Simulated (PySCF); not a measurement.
C$_{2}$H$_{3}$O$_{3}$, charge -1, singlet, at a GFN2-xTB geometry (a state made from the parent by changing its charge).

PySCF was given this input:
```python
from pyscf import gto, scf, dft

mol = gto.M(
    atom='''
C    -1.76589659   -0.11200047   -0.02743657
O    -0.53735807   -0.74233537   -0.16976307
C     0.66761693    0.10054869    0.02363803
O     1.68793855   -0.54610880   -0.12263381
O     0.45977678    1.27447752    0.29095665
H    -1.60536946    0.94715191    0.21412266
H    -2.34484808   -0.58188131    0.78119396
H    -2.34296257   -0.18482680   -0.96100357
''',
    basis='3-21g',
    charge=-1,
    verbose=4,
)

mf = dft.RKS(mol)
mf.xc = 'pbe0'
mf.disp = 'd4'
mf.kernel()
```

Question: What does this run give for the total energy, HOMO energy, number of basis functions, Mulliken (on the basis functions themselves) charges in atom order?

Answer: 
The total energy comes out as -301.712733 Ha and the HOMO energy is -0.21 eV. The number of basis functions is 51 and the Mulliken (on the basis functions themselves) charges in atom order is C1 -0.32, O2 -0.58, C3 0.76, O4 -0.66, O5 -0.65, H6 0.19, H7 0.13, H8 0.13.
